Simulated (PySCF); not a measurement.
Butyl vinyl ether, C6H12O.
Numbering: `[CH2:1]=[CH:2][O:3][CH2:4][CH2:5][CH2:6][CH3:7]` (hydrogens: H8, H9 on C1; H10 on C2; H11, H12 on C4; H13, H14 on C5; H15, H16 on C6; H17, H18, H19 on C7)

The same species was optimised twice, with GFN2-xTB and with PBE0-D3(BJ)/def2-SVP (PySCF), and the same property calculations (PySCF, gas phase) were run on both structures.

```json
{"coordinate": "C1=C2 (Å)", "GFN2-xTB": "1.324", "PBE0-D3(BJ)/def2-SVP": "1.338", "change": "+0.014"}
{"coordinate": "C4–C5 (Å)", "GFN2-xTB": "1.524", "PBE0-D3(BJ)/def2-SVP": "1.511", "change": "-0.013"}
{"coordinate": "C2–O3 (Å)", "GFN2-xTB": "1.351", "PBE0-D3(BJ)/def2-SVP": "1.341", "change": "-0.010"}
{"coordinate": "O3–C4 (Å)", "GFN2-xTB": "1.414", "PBE0-D3(BJ)/def2-SVP": "1.408", "change": "-0.006"}
{"coordinate": "C5–C6 (Å)", "GFN2-xTB": "1.526", "PBE0-D3(BJ)/def2-SVP": "1.522", "change": "-0.004"}
{"coordinate": "C6–C7 (Å)", "GFN2-xTB": "1.523", "PBE0-D3(BJ)/def2-SVP": "1.520", "change": "-0.003"}
{"coordinate": "C5–C6–C7 (°)", "GFN2-xTB": "111.7", "PBE0-D3(BJ)/def2-SVP": "113.1", "change": "+1.4"}
{"coordinate": "C4–C5–C6 (°)", "GFN2-xTB": "111.8", "PBE0-D3(BJ)/def2-SVP": "112.9", "change": "+1.1"}
{"coordinate": "C1–C2–O3 (°)", "GFN2-xTB": "128.9", "PBE0-D3(BJ)/def2-SVP": "128.2", "change": "-0.7"}
{"coordinate": "O3–C4–C5 (°)", "GFN2-xTB": "108.1", "PBE0-D3(BJ)/def2-SVP": "108.7", "change": "+0.6"}
{"coordinate": "C2–O3–C4 (°)", "GFN2-xTB": "117.7", "PBE0-D3(BJ)/def2-SVP": "117.8", "change": "+0.1"}
{"coordinate": "C1–C2–O3–C4 (°)", "GFN2-xTB": "0", "PBE0-D3(BJ)/def2-SVP": "0", "change": "0"}
{"coordinate": "C2–O3–C4–C5 (°)", "GFN2-xTB": "180", "PBE0-D3(BJ)/def2-SVP": "-179", "change": "+1"}
{"coordinate": "O3–C4–C5–C6 (°)", "GFN2-xTB": "180", "PBE0-D3(BJ)/def2-SVP": "180", "change": "0"}
{"coordinate": "C4–C5–C6–C7 (°)", "GFN2-xTB": "180", "PBE0-D3(BJ)/def2-SVP": "180", "change": "0"}
```

Rotational constants: A = 10715, B = 927.1, C = 871.8 MHz (GFN2-xTB) against A = 10615, B = 929.7, C = 873.5 MHz (PBE0-D3(BJ)/def2-SVP). Point groups within 0.08 Å: Cs and Cs.

On the GFN2-xTB structure: HOMO (eV) -6.68 [PBE0/pcSseg-1]; LUMO (eV) 1.09 [PBE0/pcSseg-1]; dipole (D) 1.10 [PBE0/pcSseg-1]; GIAO shielding of C1 (ppm) 100.3 [PBE0/pcSseg-1]; GIAO shielding of C2 (ppm) 26.7 [PBE0/pcSseg-1]; GIAO shielding of O3 (ppm) 191.7 [PBE0/pcSseg-1]; GIAO shielding of C4 (ppm) 116.7 [PBE0/pcSseg-1]; GIAO shielding of C5 (ppm) 150.5 [PBE0/pcSseg-1]; GIAO shielding of C6 (ppm) 164.2 [PBE0/pcSseg-1]; GIAO shielding of C7 (ppm) 170.0 [PBE0/pcSseg-1].

Problem. What do these properties become on the PBE0-D3(BJ)/def2-SVP structure?

Solution. 
| property | level | on GFN2-xTB | on PBE0-D3(BJ)/def2-SVP | change |
| --- | --- | --- | --- | --- |
| HOMO (eV) | PBE0/pcSseg-1 | -6.68 | -6.63 | +0.05 |
| LUMO (eV) | PBE0/pcSseg-1 | 1.09 | 1.03 | -0.06 |
| dipole (D) | PBE0/pcSseg-1 | 1.10 | 1.09 | -0.01 |
| energy, GFN2-xTB geometry as zero (kcal/mol) | PBE0/pcSseg-1 | 0.0 | -0.4 | -0.4 |
| GIAO shielding of C1 (ppm) | PBE0/pcSseg-1 | 100.3 | 97.4 | -2.9 |
| GIAO shielding of C2 (ppm) | PBE0/pcSseg-1 | 26.7 | 25.3 | -1.4 |
| GIAO shielding of O3 (ppm) | PBE0/pcSseg-1 | 191.7 | 190.1 | -1.6 |
| GIAO shielding of C4 (ppm) | PBE0/pcSseg-1 | 116.7 | 116.7 | 0.0 |
| GIAO shielding of C5 (ppm) | PBE0/pcSseg-1 | 150.5 | 150.2 | -0.3 |
| GIAO shielding of C6 (ppm) | PBE0/pcSseg-1 | 164.2 | 163.0 | -1.2 |
| GIAO shielding of C7 (ppm) | PBE0/pcSseg-1 | 170.0 | 168.1 | -1.9 |

The heavy atoms differ by 0.013 Å rms after alignment. Among bonds between heavy atoms C1=C2 and C4–C5 change most and about equally (-0.013 to +0.014 Å). Changes are differences of the printed values. Neither structure is proved a minimum here.

The values belong to the conformer `[CH2:1]=[CH:2][O:3][CH2:4][CH2:5][CH2:6][CH3:7]`: C1–C2–O3–C4 0°, C2–O3–C4–C5 -179°, O3–C4–C5–C6 180°, C4–C5–C6–C7 180°.

Wall times with 19 atoms in the input: PBE0/pcSseg-1 NMR shielding (2 runs), 27 to 40 s each; PBE0-D3(BJ)/def2-SVP geometry optimisation, 56 s. They ran on one thread (processor not recorded). Each time covers all that its run computed.
